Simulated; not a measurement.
Values are calculated unless marked as measured or tabulated.
Valence configurations of neutral flerovium (all share [Rn]). Level of theory: scalar-relativistic Kohn-Sham, PBE, spin-polarised, spherical densities, point nucleus; open shells are filled with parallel spins first (spin-orbit coupling, left out, can overturn this in heavy ions) (a radial shooting solver on a logarithmic mesh with Libxc functionals). Energies are relative to 5f14 6d10 7s2 7p2; eigenvalues in eV for spin up.

| valence | E (eV) | moment (Bohr magnetons) | e(5f) | e(6d) | e(7p) | e(7s) |
|---|---|---|---|---|---|---|
| 5f14 6d10 7s2 7p2 | 0.000 | 2 | -98.106 | -17.066 | -3.610 | -16.026 |
| 5f12 6d10 7s2 7p4 | 210.53 | 4 | -122.43 | -26.517 | -5.618 | -21.159 |
| 5f13.5 6d10 7s2 7p2.5 | 48.499 | 3 | -104.06 | -19.372 | -4.197 | -17.365 |
| 5f13 6d10 7s2 7p3 | 99.465 | 4 | -110.06 | -21.687 | -4.766 | -18.677 |
| 5f14 6d9 7s2 7p3 | 14.064 | 4 | -102.58 | -20.618 | -4.757 | -18.469 |
| 5f14 6d9 7s1 7p4 | 28.209 | 4 | -104.97 | -22.814 | -5.552 | -20.162 |
| 5f14 6d10 7s1 7p3 | 11.579 | 4 | -100.26 | -19.168 | -4.651 | -17.865 |
| 5f14 6d10 7p4 | 26.650 | 2 | -102.78 | -21.130 | -5.254 | - |
| 5f14 6d8 7s2 7p4 | 31.596 | 4 | -107.31 | -24.254 | -5.615 | -20.724 |
| 5f14 6d10 7s1.5 7p2.5 | 5.823 | 3 | -99.214 | -18.146 | -4.151 | -16.975 |

A standard periodic table (an extrapolation for this element) lists [Rn] 5f14 6d10 7s2 7p2 as the ground configuration; this level of theory agrees among the configurations tried. The energies are those of spherical high-spin densities, not of single terms.

Cost: 10 timed runs behind this took 0.39 to 0.44 s of wall time each (median 0.42 s), on one thread (processor not recorded).
